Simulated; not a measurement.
Input for the program:
Input:
```yaml
crystal:
  periodic: [false, false, false]
  atoms:
    - {symbol: F, position_ang: [-0.00000000, -0.00000000, -0.10443316]}
    - {symbol: H, position_ang: [0.00000000, 0.00000000, 0.93989843]}
basis:
  gaussian:
    orbitals: STO-3G
total_charge: 1
magnetization: {spin_polarized: true, initial_magnetization: 1}
correlation: {method: ccsd, electrons: outside_noble_gas}
```

What does this run give for the total energy, number of basis functions, SCF-reference <S^2>?


```json
{
 "total_energy": "-98.2105 Eh",
 "number_of_basis_functions": "6",
 "SCF-reference <S^2>": "0.753"
}
```
